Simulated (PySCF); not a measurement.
Identify the unknown among the candidates.

All candidates are C3H7FSi.

* NMR, other nuclei: isotropic shieldings of nuclei other than C and H, by class: 300 (1 F), 393 (1 Si) ppm [GIAO PBE/pcSseg-2]
* Polarisability: 61.7 au [CAM-B3LYP/def2-SVPD]
* UV, first state: lowest singlet excitation: 7.74 eV (160 nm, f = 0.019) [TDDFT CAM-B3LYP/def2-SVPD]
* 13C NMR: chemical shifts (computed TMS as zero) by class: 94.0 (1 C), 23.4 (2 C) ppm [GIAO PBE/pcSseg-2]
* XPS: Si2p3/2 106.8, C1s 290.3 (×2), C1s 293.0, F1s 691.9, Si1s 1846.6 eV [ΔSCF SCAN, pcX-2 on the ionised atom, pcseg-1 elsewhere, spin-free X2C, 2p3/2 from a spin–orbit splitting computed afterwards within the 2p shell]
* Rotational structure: rotational constants A, B, C: 8.819, 2.823, 2.346 GHz [PBE0-D3(BJ)/def2-SVP]
* 1H NMR: chemical shifts (computed TMS as zero) by class: 5.18 (1 H), 4.52 (1 H), 4.29 (1 H), 1.79 (2 H), 1.55 (2 H) ppm [GIAO PBE/pcSseg-2]
* Triplet: lowest triplet excitation (Tamm–Dancoff): 6.95 eV [TDA CAM-B3LYP/def2-SVPD]

Gas-phase values; electronic properties from PySCF, density fitting. Levels stand in brackets. The structure is a single PBE0-D3(BJ)/def2-SVP conformer in the gas phase; no vibrational or solvent corrections. NMR classes are plain means over equivalent atoms (diastereotopic ones count apart unless rotation or inversion swaps them), as if these changed places fast.

Task: Which candidate is it?
A. `FC1C[SiH2]C1`
B. `C[C@@H]1[SiH2][C@@H]1F`
C. `F[C@@H]1C[C@H]1[SiH3]`

Result: A. It is `FC1C[SiH2]C1`. Numbering: `[F:1][CH:2]1[CH2:3][SiH2:4][CH2:5]1`. Its formula, C3H7FSi, gives 1 degree of unsaturation: 1 ring and 0 π bonds in the structure found. 3 carbons fall into 2 classes; from least to most shielded: sp3 C–F carbon [C2] (94.0 ppm), ring sp3 carbon bound to silicon [C3/C5] (23.4 ppm, 2 C). Hydrogen classes from least to most shielded: 1 H on an sp3 C–F carbon, C2 (5.18 ppm), 1 H on an SiH2 silicon, Si4 (4.52 ppm), 1 H on an SiH2 silicon, Si4 (4.29 ppm), 2 H on 2 like atoms (sp3 carbon bound to silicon), C3/C5 (1.79 ppm), 2 H on 2 like atoms (sp3 carbon bound to silicon), C3/C5 (1.55 ppm). The other shieldings belong to: 300 ppm, alkyl fluorine [F1]; 393 ppm, SiH2 silicon [Si4]. The core levels belong to: Si2p3/2 106.8 eV, SiH2 silicon [Si4]; C1s 290.3 eV, sp3 carbon bound to silicon [C3/C5]; C1s 293.0 eV, sp3 C–F carbon [C2]; F1s 691.9 eV, alkyl fluorine [F1]; Si1s 1846.6 eV, SiH2 silicon [Si4]. The optimised geometry has point group Cs and is an asymmetric top.

The others, at the same levels:
- `C[C@@H]1[SiH2][C@@H]1F` fails: it has 3 carbon classes against 2; its computed 13C shifts are 84.8 (1 C), 14.4 (1 C), 11.5 (1 C) ppm, core binding energies are Si2p3/2 106.6, C1s 290.3, C1s 290.8, C1s 292.1, F1s 692.2, Si1s 1846.3 eV and 1H shifts are 5.40 (1 H), 2.78 (1 H), 2.68 (1 H), 1.43 (1 H), 1.40 (3 H) ppm.
- `F[C@@H]1C[C@H]1[SiH3]` fails: it has 3 carbon classes against 2; its computed 13C shifts are 78.8 (1 C), 13.4 (1 C), 1.2 (1 C) ppm, core binding energies are Si2p3/2 106.8, C1s 290.6, C1s 291.0, C1s 293.1, F1s 692.6, Si1s 1846.6 eV and 1H shifts are 4.36 (1 H), 3.95 (3 H), 1.10 (1 H), 0.50 (1 H), 0.20 (1 H) ppm.

Run times: 7 timed runs behind this (inputs of 12 atoms) took 32 to 85 s of wall time each (median 48 s), on one thread (processor not recorded). Of these: PBE0-D3(BJ)/def2-SVP geometry optimisation, 32 s; PBE/pcSseg-2 NMR shielding (2 runs), 46 to 48 s each; TDDFT CAM-B3LYP/def2-SVPD, 85 s. The times give a sense of scale, and aren't a controlled comparison.
